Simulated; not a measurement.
Polarisabilities and homonuclear dispersion coefficients (atomic units). Level of theory: scalar-relativistic Kohn-Sham, LDA (Slater exchange, Perdew-Wang correlation), spin-polarised, spherical densities, finite nucleus; open shells are filled with parallel spins first (spin-orbit coupling, left out, can overturn this in heavy ions); Fermi nuclear charge, rms radius of each element as measured or else 0.836 A^(1/3) + 0.57 fm (a radial shooting solver on a logarithmic mesh with Libxc functionals). Response by self-consistent Sternheimer equations with the Hartree and adiabatic LDA kernel, the relativistic mass of each level held fixed and spin-orbit coupling left out. For heavy and open-shell atoms this level of theory can miss by tens of per cent. "Uncoupled" leaves out the induced potential. Quadrupole and octupole values are given only where no p, d or f shell is open.

[
 {"species": "Sg+", "configuration": "[Rn] 5f14 6d3 7s2", "alpha1 (bohr^3)": "34.99", "alpha1, uncoupled": "66.77", "alpha2 (bohr^5)": "-", "alpha3 (bohr^7)": "-", "C6": "377.8", "C8": "-", "recommended alpha1": "-"},
 {"species": "Tc+", "configuration": "[Kr] 4d5 5s1", "alpha1 (bohr^3)": "32.71", "alpha1, uncoupled": "52.72", "alpha2 (bohr^5)": "-", "alpha3 (bohr^7)": "-", "C6": "241.6", "C8": "-", "recommended alpha1": "-"},
 {"species": "Ga+", "configuration": "[Ar] 3d10 4s2", "alpha1 (bohr^3)": "16.70", "alpha1, uncoupled": "29.58", "alpha2 (bohr^5)": "73.39", "alpha3 (bohr^7)": "602.4", "C6": "83.53", "C8": "2172", "recommended alpha1": "-"},
 {"species": "Tb2+", "configuration": "[Xe] 4f9", "alpha1 (bohr^3)": "9.809", "alpha1, uncoupled": "24.87", "alpha2 (bohr^5)": "-", "alpha3 (bohr^7)": "-", "C6": "48.67", "C8": "-", "recommended alpha1": "-"},
 {"species": "Pt2+", "configuration": "[Xe] 4f14 5d8", "alpha1 (bohr^3)": "9.726", "alpha1, uncoupled": "15.75", "alpha2 (bohr^5)": "-", "alpha3 (bohr^7)": "-", "C6": "64.06", "C8": "-", "recommended alpha1": "-"},
 {"species": "No", "configuration": "[Rn] 5f14 7s2", "alpha1 (bohr^3)": "101.3", "alpha1, uncoupled": "175.0", "alpha2 (bohr^5)": "1920", "alpha3 (bohr^7)": "39820", "C6": "1337", "C8": "124000", "recommended alpha1": "110 +/- 6"}
]

Recommended values: Schwerdtfeger and Nagle, table of static dipole polarisabilities (2023 update), measured or computed.

Cost: 6 timed runs behind this needed 0.68 to 2.1 s of wall time each (median 1.5 s), on one thread (processor not recorded).
